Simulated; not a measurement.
Computed order of ionisation of livermorium. At each step one electron was removed from each of the four highest sub-shells of the ion before, moves of one valence electron (up to charge 6) and the configuration listed by NIST were tried, and the lowest configuration was kept. Calculated with a radial shooting solver on a logarithmic mesh with Libxc functionals: scalar-relativistic Kohn-Sham, r2SCAN, spin-polarised, spherical densities, finite nucleus; meta-GGA in the generalised Kohn-Sham scheme; Fermi nuclear charge, rms radius of each element as measured or else 0.836 A^(1/3) + 0.57 fm. Open shells are filled with parallel spins first.

species  lowest configuration found  margin to the next tried (eV)  IE (eV)
Lv           [Rn] 5f14 6d10 7s2 7p4                         17.046    7.172
Lv+          [Rn] 5f14 6d10 7s2 7p3                         18.329   16.869
Lv2+         [Rn] 5f14 6d10 7s2 7p2                         16.229   24.390
Lv3+         [Rn] 5f14 6d10 7s2 7p1                         17.985   31.973
Lv4+             [Rn] 5f14 6d10 7s2                         20.278   62.601
Lv5+             [Rn] 5f14 6d10 7s1                          8.791   75.136
Lv6+                 [Rn] 5f14 6d10                          9.081   98.182
Lv7+                  [Rn] 5f14 6d9                         72.270   113.80
Lv8+                  [Rn] 5f14 6d8                         73.651   129.76
Lv9+                  [Rn] 5f14 6d7                         75.101   145.98
Lv10+                 [Rn] 5f14 6d6                         76.634   162.31
Lv11+                 [Rn] 5f14 6d5                         78.357   186.26
Lv12+                 [Rn] 5f14 6d4                         72.720   204.12
Lv13+                 [Rn] 5f14 6d3                         75.060   222.22

Open shells are spherical and high-spin; term and fine-structure splittings are not resolved. Spin-orbit splitting is averaged out at the scalar-relativistic level.

Timing: 15 timed runs behind this needed 0.23 to 2.8 s of wall time each (median 0.25 s), on one thread (processor not recorded).
